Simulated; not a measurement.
# A basis-limit estimate, worked out

An elementary step of CH7AlO3, closed shell (CH₅AlO₂ ([CH3][Al]([OH])[OH]) + H₂O → AlH₃O₃ ([OH][Al]([OH])[OH]) + CH₄; Al–C, H–O broken or loosened, Al–O, C–H formed or tightened). “Start” and “end” are the PBE0-D4/def2-TZVP structures reached by relaxing down either side of its saddle point, with the molecules still in contact.

Basis: def2-TZVPP and def2-QZVPP; cores frozen in the correlated methods.

Energies in eV:

| quantity | end | start |
| --- | --- | --- |
| Hartree–Fock, triple zeta (X = 3) | -13844.20334 | -13843.42947 |
| Hartree–Fock, quadruple zeta (X = 4) | -13844.78266 | -13843.99363 |
| MP2 correlation, X = 3 | -27.34391 | -27.49320 |
| MP2 correlation, X = 4 | -29.48683 | -29.64875 |
| CCSD(T) correlation, X = 3 | -28.99742 | -29.17125 |

Task: Work out the step energy at the basis limit: extrapolate Hartree–Fock as E(X) = E∞ + A exp(−7.88 √X) and the MP2 correlation as E(X) = E∞ + B X^−2.97 (the exponents that Neese and Valeev fitted for def2-TZVPP and QZVPP), then add CCSD(T) − MP2 in triple zeta.

Result: Each step is linear, so take the differences first (end − start): Hartree–Fock -0.77387 (X = 3) and -0.78903 (X = 4); MP2 correlation 0.14929 and 0.16192; CCSD(T) correlation 0.17383.
Two points give E∞ = E(4) + w [E(4) − E(3)], with w = 1/(exp(7.88 (2 − √3)) − 1) = 0.1377 for Hartree–Fock and w = 1/((4/3)^2.97 − 1) = 0.7407 for the correlation.
Hartree–Fock: -0.78903 + 0.1377 × (-0.01516) = -0.7911 eV.
MP2 correlation: 0.16192 + 0.7407 × 0.01263 = 0.1713 eV.
CCSD(T) − MP2: 0.17383 − 0.14929 = 0.0245 eV.
Sum: -0.7911 + 0.1713 + 0.0245 = -0.5953 eV, or -13.73 kcal/mol. Plain CCSD(T) in triple zeta gives -0.6000 eV, so the larger basis shifts the result by 0.0047 eV.

The T1 diagnostic stays at or below 0.012.

The step is the kind of ligand exchange by which a precursor binds to a hydroxyl group, or is hydrolysed, in atomic layer deposition of oxides.

Labels in which every atom is bracketed show which atoms are joined, not bond orders.

For scale, one of the runs: CCSD(T)/def2-TZVPP, 264 basis functions, launched by `dft run in.yaml --threads 8 --pin off --events-out ev --progress --plain --max-ram 19148MiB`. Time: 33 s of wall clock on 8 CPU threads of an AMD EPYC 9R45; the host was shared. Peak host memory: 6.7 GiB.
